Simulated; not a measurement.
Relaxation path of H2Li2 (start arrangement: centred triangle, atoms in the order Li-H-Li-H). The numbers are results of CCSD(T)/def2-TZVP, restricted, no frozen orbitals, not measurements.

```xyz
4

Li     0.0000     0.0000     0.0000
H      1.9239     0.0000     0.0000
Li    -0.9619     1.6661     0.0000
H     -0.9619    -1.6661     0.0000
```
Charge 0, spin multiplicity 1.

Energy above the end point at the optimiser's evaluations (trial steps that it rejected included):

```csv
evaluation,kcal/mol
1,99.35
2,79.48
3,64.38
4,51.28
5,36.64
6,20.82
7,7.85
8,0.36
9,0.22
10,0.00
11,0.00
```

Distances along the way (Å):

```
evaluation  Li1–Li3  Li1–H2  Li1–H4  H2–Li3
----------  -------  ------  ------  ------
1              1.92    1.92    1.92    3.33
3              2.28    1.69    1.69    3.11
5              2.51    1.67    1.67    2.74
7              2.42    1.73    1.73    2.09
9              2.29    1.72    1.72    1.70
11             2.26    1.73    1.73    1.73
```

Outcome: the atoms rearrange to a network that is planar, 4 bonds (2 H with 2 neighbours, 2 Li with 2 neighbours); minimum (D2h).
